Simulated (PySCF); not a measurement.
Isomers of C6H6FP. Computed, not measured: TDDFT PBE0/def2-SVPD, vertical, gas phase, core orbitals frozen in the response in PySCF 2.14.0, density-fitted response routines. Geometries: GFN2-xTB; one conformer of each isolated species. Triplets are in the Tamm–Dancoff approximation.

A. `C=CP=C=C(F)C=C`
B. `Cc1ccc(F)pc1`
C. `Cc1cpccc1F`

Lowest singlet levels (six at most, fewer where fewer were computed) with oscillator strengths:

1. 3.29 eV (f 0.002); 4.66 eV (f 0.004); 4.79 eV (f 0.110); 5.16 eV (f 0.009); 5.22 eV (f 1.298); 5.75 eV (f 0.015); T1 2.63 eV
2. 4.79 eV (f 0.016); 5.13 eV (f 0.017); 5.15 eV (f 0.113); 5.43 eV (f 0.000); 6.06 eV (f 0.293); 6.46 eV (f 0.000); T1 3.18 eV
3. 4.60 eV (f 0.032); 5.15 eV (f 0.018); 5.19 eV (f 0.069); 5.84 eV (f 0.001); 5.97 eV (f 0.329); 6.49 eV (f 0.386 summed over 2 states) [of 8 roots; the last level is left out, as the window may have cut its degenerate partner]; T1 3.12 eV

Question: Match each spectrum to its molecule.

Answer: 1 = A, 2 = C, 3 = B.
- A: S1 at 3.29 eV, HOMO→LUMO (98%); Löwdin shares by element: HOMO carbon 56% or more, phosphorus 16% (atoms not listed hold the other 28%); LUMO carbon 51% or more, phosphorus 32% (atoms not listed hold the other 17%); HOMO -6.86 and LUMO -2.17 eV.
- B: S1 at 4.60 eV, HOMO→LUMO (56%), HOMO-1→LUMO (21%), HOMO→LUMO+1 (14%); Löwdin shares by element: HOMO carbon 49% or more, phosphorus 24% (atoms not listed hold the other 27%); LUMO carbon 46% or more, phosphorus 34% (atoms not listed hold the other 20%); HOMO -7.06 and LUMO -1.66 eV.
- C: S1 at 4.79 eV, HOMO→LUMO+1 (62%), HOMO-2→LUMO (33%); Löwdin shares by element: HOMO carbon 43% or more, phosphorus 28% (atoms not listed hold the other 29%); LUMO carbon 47% or more, phosphorus 35% (atoms not listed hold the other 18%); HOMO -7.00 and LUMO -1.44 eV.

Run times: 3 timed runs behind this (TDDFT PBE0/def2-SVPD; inputs of 14 atoms) took 33 to 94 s of wall time each, on one thread of Arm Neoverse V1 (where recorded). Some hosts were shared, so the times are rough.
